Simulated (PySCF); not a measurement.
Level of theory: TPSSh-D3(BJ)/def2-TZVP // r2SCAN-D4/def2-SVP (PySCF 2.14.0). All species are isolated molecules in the gas phase. 

Reference species: [Ag(CO)(H)] (neutral, multiplicity 1).

```yaml
HOMO–LUMO gap: 3.46 eV
coordination_number: 2
HOMO: -6.28 eV
```

Changed species: [Ag(C2H4)(CN)] (L = C2H4, X = CN; the reference has L = CO, X = H).

### Question
What does the change do to the HOMO–LUMO gap, coordination number and HOMO?

### Answer
the HOMO–LUMO gap increases by 0.96 eV, to 4.42 eV; the coordination number goes up by 1, to 3; the HOMO falls by 0.90 eV, to -7.18 eV.
